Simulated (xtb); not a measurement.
xtb input:

```bash
xtb mol.xyz --gfn 2 --ohess tight --chrg 0 --uhf 2
```
mol.xyz:
```
3

Be     0.01038025     0.00074717    -0.01059414
Cl     1.25136273     0.27510545    -1.21731567
Cl    -1.24685379    -0.28486880     1.16587480
```

Task: Which total energy does the run end on?

Result: -9.72994 Eh (GFN2-xTB). This is triplet BeCl2 (`--uhf 2`), which relaxes to a bent C2v structure; the molecule's ground state is the linear closed-shell singlet.
